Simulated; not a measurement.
Reaction (ligand exchange at the Si–C bond): `[SiH3]C[SiH]1CO1` + `N[SiH2]F` → `F[SiH2]N[SiH3]` + `C[SiH]1CO1`

Program: an electronic-structure code. Geometries: PBE0-D4/def2-TZVP. ΔE: electronic, gas phase. CCSD(T)/CBS adds triple-zeta CCSD(T) − MP2 to the extrapolated MP2 energy (def2 sets, frozen cores). This one scheme is used for every species. Functionals use def2-TZVPP. B3LYP here is the variant with VWN-RPA as its local correlation; programs differ in this. Each species was taken in one conformer, which may not be the lowest.

`[SiH3]C[SiH]1CO1`:

Cartesian coordinates in Å:
```
Si 0.438 -1.972 -0.404
C 0.538 -0.552 0.822
Si 0.335 1.113 0.042
C -1.270 1.866 -0.289
O -0.469 2.301 0.878
H 1.367 -1.733 -1.541
H 0.808 -3.255 0.248
H -0.945 -2.080 -0.937
H -0.242 -0.680 1.579
H 1.508 -0.593 1.329
H 1.540 1.542 -0.703
H -2.203 1.386 0.001
H -1.405 2.657 -1.024
```

`N[SiH2]F`:

Z-matrix (Å, degrees):
```
Si
F 1 1.605
N 1 1.696 2 114.6
H 1 1.479 2 105.8 3 -119.3
H 1 1.479 2 105.8 3 119.3
H 3 1.006 1 122.0 2 77.5
H 3 1.006 1 122.0 2 -77.5
```

`F[SiH2]N[SiH3]`:

```xyz
10

F    -1.343    2.172   -0.130
Si   -1.188    0.762    0.614
N     0.390    0.127    0.494
Si    1.049   -0.870   -0.762
H    -1.506    1.016    2.038
H    -2.128   -0.167   -0.048
H     1.047    0.454    1.189
H     2.096   -0.161   -1.544
H    -0.079   -1.232   -1.655
H     1.662   -2.101   -0.195
```

`C[SiH]1CO1`:

Z-matrix (Å, degrees):
```
C
Si 1 1.851
H 1 1.093 2 110.9
H 1 1.091 2 110.4 3 -120.6
H 1 1.093 2 110.4 3 119.4
C 2 1.805 1 123.8 3 104.5
O 2 1.662 1 117.9 3 163.5
H 2 1.482 1 113.3 3 -56.8
H 6 1.089 2 122.0 1 0.9
H 6 1.088 2 122.5 1 -160.7
```

```tsv
level	ΔE (kJ/mol)	difference from CCSD(T)/CBS
PBE-D4	-41.2	7.6
r2SCAN-D4	-46.9	1.9
PBE0-D4	-43.5	5.3
B3LYP-D4	-50.1	-1.3
ωB97X-V	-48.1	0.7
ωB97M-V	-47.7	1.1
B2PLYP	-51.4	-2.6
PBE0	-44.4	4.4
B3LYP	-51.4	-2.6
HF/def2-TZVPP	-60.0	-11.2
CCSD/def2-TZVPP	-50.6	-1.8
CCSD(T)/def2-TZVPP	-48.9	-0.1
MP2/def2-QZVPP	-49.5	-0.7
SCS-MP2/def2-QZVPP	-52.3	-3.5
HF/CBS(def2)	-61.0	-12.2
CCSD/CBS(def2)	-50.4	-1.6
CCSD(T)/CBS	-48.8	0
```

Largest T1 diagnostic among the species: 0.013.

In def2-TZVPP, CCSD(T) changes the Hartree–Fock value by +11.1 kJ/mol (the triples alone add +1.6 kJ/mol) and MP2 changes it by +10.7 kJ/mol.

CCSD(T)/CBS has its own doubt, a few kJ/mol and more with outer-core shells, so smaller differences from it don't rank the levels.

Wall-clock times of runs on species here (7 to 13 atoms): PBE-D4/def2-TZVPP single point (4 runs), 1.7 to 3.3 s each on 2 to 4 threads; r2SCAN-D4/def2-TZVPP single point (4 runs), 3.3 to 6.5 s each on 2 to 4 threads; wB97X-V/def2-TZVPP single point (4 runs), 4.7 to 11 s each on 2 to 4 threads; CCSD(T)/def2-QZVPP single point, 13 s on one NVIDIA H100 GPU, with 2 threads; MP2/def2-QZVPP single point (3 runs), 8.5 to 32 s each on 2 to 4 threads; CCSD(T)/def2-TZVPP single point (4 runs), 2 s to 4.2 min each on 2 to 4 threads, plus one NVIDIA H100 GPU for one of the runs. They ran on various AMD EPYC and Arm Neoverse processors (where recorded). Some hosts and some GPUs were shared, so the times are rough. The program was a development build.
